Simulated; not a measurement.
Values are calculated unless marked as measured or tabulated.
Ionisation ladder of lawrencium, from Lr XLV to Lr LXVI. Each ion is in the ground configuration listed by NIST, and IE = E(next ion) - E(this ion). Level of theory: scalar-relativistic Kohn-Sham, LDA (Slater exchange, VWN5 correlation), spin-polarised, spherical densities, finite nucleus; open shells are filled with parallel spins first (spin-orbit coupling, left out, can overturn this in heavy ions); Fermi nuclear charge, rms radius 5.95 fm (estimated from 0.836 A^(1/3) + 0.57 fm) (a radial shooting solver on a logarithmic mesh with Libxc functionals).

| species | configuration | E (hartree) | IE, Delta-SCF (eV) | -e(HOMO) (eV) | HOMO | <r> HOMO (bohr) | IE, NIST (eV) | kind | error (eV) |
|---|---|---|---|---|---|---|---|---|---|
| Lr XLV | [Kr] 4d10 4f13 | -36384.8650 | 2258.1 | 2219.7 | 4f down | 0.274 | 2100 | theory | +158.1 |
| Lr XLVI | [Kr] 4d10 4f12 | -36301.8796 | 2337.7 | 2298.8 | 4f down | 0.272 | 2190 | theory | +147.7 |
| Lr XLVII | [Kr] 4d10 4f11 | -36215.9715 | 2418.1 | 2378.8 | 4f down | 0.270 | 2290 | theory | +128.1 |
| Lr XLVIII | [Kr] 4d10 4f10 | -36127.1066 | 2499.5 | 2459.8 | 4f down | 0.267 | 2380 | theory | +119.5 |
| Lr XLIX | [Kr] 4d10 4f9 | -36035.2512 | 2581.8 | 2541.7 | 4f down | 0.265 | 2470 | theory | +111.8 |
| Lr L | [Kr] 4d10 4f8 | -35940.3727 | 2664.9 | 2624.4 | 4f down | 0.263 | 2570 | theory | +94.9 |
| Lr LI | [Kr] 4d10 4f7 | -35842.4394 | 2768.6 | 2727.1 | 4f up | 0.261 | 2670 | theory | +98.6 |
| Lr LII | [Kr] 4d10 4f6 | -35740.6960 | 2854.6 | 2812.7 | 4f up | 0.259 | 2780 | theory | +74.6 |
| Lr LIII | [Kr] 4d10 4f5 | -35635.7901 | 2941.6 | 2899.3 | 4f up | 0.257 | 2860 | theory | +81.6 |
| Lr LIV | [Kr] 4d10 4f4 | -35527.6882 | 3029.5 | 2986.7 | 4f up | 0.255 | 2960 | theory | +69.5 |
| Lr LV | [Kr] 4d10 4f3 | -35416.3574 | 3118.2 | 3075.1 | 4f up | 0.253 | 3060 | theory | +58.2 |
| Lr LVI | [Kr] 4d10 4f2 | -35301.7656 | 3207.8 | 3164.3 | 4f up | 0.251 | 3150 | theory | +57.8 |
| Lr LVII | [Kr] 4d10 4f1 | -35183.8814 | 3298.2 | 3254.3 | 4f up | 0.249 | 3250 | theory | +48.2 |
| Lr LVIII | [Kr] 4d10 | -35062.6745 | 3784.9 | 3746.6 | 4d | 0.270 | 3741 | theory | +43.9 |
| Lr LIX | [Kr] 4d9 | -34923.5816 | 3868.6 | 3830.1 | 4d down | 0.269 | 3821 | theory | +47.6 |
| Lr LX | [Kr] 4d8 | -34781.4124 | 3952.7 | 3914.0 | 4d down | 0.268 | 3906 | theory | +46.7 |
| Lr LXI | [Kr] 4d7 | -34636.1534 | 4037.1 | 3998.2 | 4d down | 0.266 | 3996 | theory | +41.1 |
| Lr LXII | [Kr] 4d6 | -34487.7937 | 4121.7 | 4082.7 | 4d down | 0.265 | 4082 | theory | +39.7 |
| Lr LXIII | [Kr] 4d5 | -34336.3256 | 4226.9 | 4186.9 | 4d up | 0.264 | 4165 | theory | +61.9 |
| Lr LXIV | [Kr] 4d4 | -34180.9913 | 4313.8 | 4273.6 | 4d up | 0.262 | 4360 | theory | -46.2 |
| Lr LXV | [Kr] 4d3 | -34022.4625 | 4401.1 | 4360.7 | 4d up | 0.261 | 4448 | theory | -46.9 |
| Lr LXVI | [Kr] 4d2 | -33860.7262 | 4488.6 | 4448.2 | 4d up | 0.260 | 4540 | theory | -51.4 |

Reference values: NIST Atomic Spectra Database (exp. = measured, semi-emp. = semi-empirical, theory = theoretical value adopted there). The ionisation energy per charge of the ion left behind rises most, in proportion, at Lr LVIII ([Kr] 4d10), from 57.863 to 65.257 eV. Open shells are spherical and high-spin; term and fine-structure splittings are not resolved. Spin-orbit splitting is averaged out at the scalar-relativistic level.

Run times: 23 timed runs behind this needed 0.24 to 0.28 s of wall time each (median 0.27 s), on one thread (processor not recorded).
